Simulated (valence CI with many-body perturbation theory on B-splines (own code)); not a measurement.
## E1 transitions of Pa⁷⁷⁺

Computed by valence CI with perturbative core correlation (CI+MBPT): four valence electrons over a frozen Dirac-Fock core [Ne], radial functions for each j: 11 s, 11 p, 9 d, 7 f, 5 g, 2 h, 1 i, with the one-electron correlation potential Σ1, the two-electron term Σ2, the three-electron term Σ3, Breit, model QED; selected CI, second order for the rest (own B-spline code, finite nucleus).

The last digits are not significant, and no measured levels were compared; by estimate large intervals hold to a few tenths of a per cent, small ones and those within an open d or f shell to about a per cent.

Lines 101 to 150 of 275 in falling wavelength, among levels below 2866.4 eV, chosen from the strongest by gf and those to the six lowest levels. Wavelengths and rates use the calculated energies. Electric multipoles are in the length gauge, E1 and E2 with the static RPA response of the core. Weak lines are less certain than strong ones. Lines between different terms over intervals too small for the method are left out, as are lines whose strength nearly cancels. The highest levels of a list are the least certain.

Levels are named by their leading jj configuration (3d3/2^4 stands for four electrons in 3d with j = 3/2), which in mixed levels can hold well under half, so a name can repeat and another be missing. Letters in brackets count levels of one name in rising energy.

| λ vac (Å) | Upper | Lower | A (s⁻¹) | log gf | Branch % |
| --- | --- | --- | --- | --- | --- |
| 23.25 | (3s^2 3d3/2 3d5/2) J=4 | (3s^2 3p3/2 3d3/2) J=3 | 9.15e+11 | -0.18 | 4.2 |
| 23.25 | (3s^2 3p3/2 3d5/2) J=3 | (3s^2 3p3/2^2) J=2 | 1.61e+12 | -0.04 | 99.4 |
| 23.08 | (3s 3p1/2 3p3/2 3d5/2) J=4 [c] | (3s 3p1/2 3p3/2^2) J=3 | 6.84e+11 | -0.31 | 10.4 |
| 22.93 | (3s 3p1/2 3p3/2 3d5/2) J=3 [b] | (3s 3p1/2 3p3/2^2) J=2 [a] | 1.68e+11 | -1.03 | 6.9 |
| 22.86 | (3s 3p1/2^2 3d5/2) J=2 | (3s 3p1/2^2 3p3/2) J=2 | 1.26e+11 | -1.31 | 15.3 |
| 22.83 | (3s 3p1/2 3p3/2 3d5/2) J=1 [a] | (3s 3p1/2 3p3/2^2) J=2 [a] | 1.24e+11 | -1.54 | 8.9 |
| 22.63 | (3s^2 3p3/2 3d5/2) J=1 | (3s^2 3p3/2^2) J=2 | 1.32e+11 | -1.52 | 11.0 |
| 22.23 | (3s 3p1/2 3p3/2 3d5/2) J=3 [d] | (3s 3p1/2 3p3/2^2) J=3 | 8.48e+10 | -1.36 | 0.8 |
| 22.16 | (3s 3p1/2 3p3/2 3d5/2) J=3 [c] | (3s 3p1/2 3p3/2^2) J=2 [a] | 2.12e+11 | -0.96 | 2.0 |
| 17.48 | (3s^2 3p3/2^2) J=2 | (3s^2 3p1/2 3d3/2) J=2 | 1.07e+09 | -3.61 | 4.2 |
| 17.13 | (3s^2 3p3/2^2) J=2 | (3s 3p1/2^2 3p3/2) J=1 | 1.07e+10 | -2.63 | 41.6 |
| 16.53 | (3s^2 3p3/2^2) J=0 | (3s 3p1/2^2 3p3/2) J=1 | 9.48e+09 | -3.41 | 48.3 |
| 16.42 | (3s^2 3p3/2^2) J=2 | (3s 3p1/2^2 3p3/2) J=2 | 3.76e+09 | -3.12 | 14.6 |
| 10.48 | (3s 3p1/2 3p3/2 3d3/2) J=2 [a] | (3s^2 3p1/2 3d3/2) J=2 | 2.08e+11 | -1.77 | 23.5 |
| 10.44 | (3s 3p1/2 3p3/2^2) J=2 [a] | (3s^2 3p1/2 3p3/2) J=2 | 6.59e+10 | -2.27 | 2.0 |
| 10.41 | (3s 3p1/2 3p3/2 3d5/2) J=2 [a] | (3s^2 3p1/2 3d5/2) J=2 | 1.58e+12 | -0.89 | 65.0 |
| 10.39 | (3s 3p1/2 3p3/2 3d3/2) J=1 [a] | (3s^2 3p1/2 3d3/2) J=2 | 1.49e+11 | -2.14 | 36.0 |
| 10.35 | (3s 3p1/2 3p3/2 3d3/2) J=2 [a] | (3s 3p1/2^2 3p3/2) J=1 | 5.60e+11 | -1.35 | 63.4 |
| 10.34 | (3s 3p1/2 3p3/2^2) J=2 [a] | (3s^2 3p1/2 3p3/2) J=1 | 3.14e+12 | -0.60 | 97.6 |
| 10.33 | (3s 3p1/2 3p3/2 3d3/2) J=3 [a] | (3s^2 3p1/2 3d3/2) J=2 | 1.54e+11 | -1.76 | 33.3 |
| 10.32 | (3s 3p1/2 3p3/2 3d3/2) J=2 [c] | (3s^2 3p1/2 3d3/2) J=1 | 7.67e+11 | -1.21 | 3.1 |
| 10.29 | (3s 3p1/2 3p3/2 3d3/2) J=0 [a] | (3s 3p1/2^2 3p3/2) J=1 | 1.88e+11 | -2.53 | 93.2 |
| 10.27 | (3s 3p1/2 3p3/2 3d3/2) J=1 [a] | (3s 3p1/2^2 3p3/2) J=1 | 1.28e+06 | -7.22 | 0.0 |
| 10.22 | (3s 3p1/2 3p3/2^2) J=3 | (3s^2 3p1/2 3p3/2) J=2 | 2.23e+12 | -0.61 | 98.5 |
| 10.22 | (3s 3p1/2 3p3/2 3d5/2) J=3 [b] | (3s^2 3p1/2 3d5/2) J=3 | 1.62e+12 | -0.75 | 66.2 |
| 10.18 | (3p1/2^2 3p3/2^2) J=2 | (3s^2 3p1/2 3d3/2) J=2 | 3.12e+11 | -1.62 | 5.0 |
| 10.17 | (3s 3p1/2 3d3/2^2) J=2 [a] | (3s 3p1/2^2 3d3/2) J=2 | 7.44e+11 | -1.24 | 83.9 |
| 10.17 | (3s 3p1/2 3p3/2 3d5/2) J=4 [b] | (3s^2 3p1/2 3d5/2) J=3 | 9.21e+11 | -0.89 | 60.8 |
| 10.13 | (3s 3p1/2 3p3/2 3d5/2) J=2 [b] | (3s^2 3p1/2 3d5/2) J=3 | 1.98e+12 | -0.82 | 50.9 |
| 10.09 | (3s 3p1/2 3p3/2 3d3/2) J=2 [a] | (3s 3p1/2^2 3p3/2) J=2 | 6.76e+10 | -2.29 | 7.6 |
| 10.06 | (3s 3p1/2 3p3/2 3d5/2) J=3 [c] | (3s^2 3p1/2 3d5/2) J=3 | 5.34e+11 | -1.25 | 5.0 |
| 10.06 | (3p1/2^2 3p3/2^2) J=2 | (3s 3p1/2^2 3p3/2) J=1 | 4.25e+12 | -0.49 | 68.0 |
| 10.06 | (3s 3p1/2 3p3/2 3d3/2) J=2 [d] | (3s^2 3p1/2 3d3/2) J=1 | 9.06e+12 | -0.16 | 29.3 |
| 10.04 | (3s 3p1/2 3p3/2 3d5/2) J=3 [c] | (3s^2 3p1/2 3d5/2) J=2 | 9.41e+12 | 0.00 | 88.3 |
| 10.03 | (3s 3p1/2 3p3/2 3d5/2) J=4 [c] | (3s^2 3p1/2 3d5/2) J=3 | 5.82e+12 | -0.10 | 88.4 |
| 10.03 | (3s 3p1/2 3p3/2 3d3/2) J=1 [d] | (3s^2 3p1/2 3d3/2) J=1 | 3.30e+12 | -0.83 | 9.8 |
| 10.03 | (3s 3p1/2 3p3/2^2) J=0 | (3s^2 3p1/2 3p3/2) J=1 | 3.64e+12 | -1.26 | 99.8 |
| 10.01 | (3s 3p1/2 3p3/2 3d3/2) J=1 [a] | (3s 3p1/2^2 3p3/2) J=2 | 2.29e+11 | -1.99 | 55.5 |
| 9.995 | (3s 3p1/2 3p3/2 3d3/2) J=2 [b] | (3s^2 3p1/2 3d3/2) J=2 | 5.04e+12 | -0.42 | 67.2 |
| 9.992 | (3s 3p1/2 3p3/2 3d3/2) J=0 [b] | (3s^2 3p1/2 3d3/2) J=1 | 6.70e+12 | -1.00 | 25.6 |
| 9.985 | (3s 3p1/2 3p3/2 3d5/2) J=1 [b] | (3s^2 3p1/2 3d5/2) J=2 | 3.56e+12 | -0.80 | 77.1 |
| 9.979 | (3s 3p1/2 3p3/2^2) J=2 [b] | (3s^2 3p1/2 3p3/2) J=2 | 6.74e+12 | -0.30 | 92.4 |
| 9.954 | (3s 3p1/2^2 3p3/2) J=1 | (3s^2 3p1/2^2) J=0 | 3.39e+12 | -0.82 | 97.1 |
| 9.954 | (3s 3p1/2 3p3/2^2) J=1 [a] | (3s^2 3p1/2 3p3/2) J=2 | 8.00e+09 | -3.45 | 0.1 |
| 9.946 | (3s 3p1/2 3p3/2 3d3/2) J=3 [a] | (3s 3p1/2^2 3p3/2) J=2 | 2.66e+11 | -1.56 | 57.6 |
| 9.943 | (3p1/2^2 3p3/2 3d3/2) J=3 | (3s 3p1/2^2 3d3/2) J=2 | 2.68e+12 | -0.56 | 90.4 |
| 9.923 | (3p1/2^2 3p3/2 3d3/2) J=1 | (3s 3p1/2^2 3d3/2) J=2 | 1.86e+12 | -1.08 | 36.6 |
| 9.917 | (3p1/2^2 3p3/2 3d3/2) J=0 | (3s 3p1/2^2 3d3/2) J=1 | 2.48e+12 | -1.44 | 93.0 |
| 9.905 | (3s 3p1/2 3p3/2 3d3/2) J=3 [b] | (3s^2 3p1/2 3d3/2) J=2 | 2.89e+12 | -0.53 | 19.2 |
| 9.901 | (3p1/2^2 3p3/2^2) J=0 | (3s 3p1/2^2 3p3/2) J=1 | 7.20e+12 | -0.98 | 97.3 |

Question: How does gf follow from A for the line at 10.01 Å?

Answer: gf = 1.4992 × (2J+1)_upper × A / σ², with σ = 9992258 cm⁻¹ and 2J+1 = 3: gf = 0.0103.

The run behind this took 3.7 min of wall time on one thread of Arm Neoverse V1. The host was shared with other jobs.
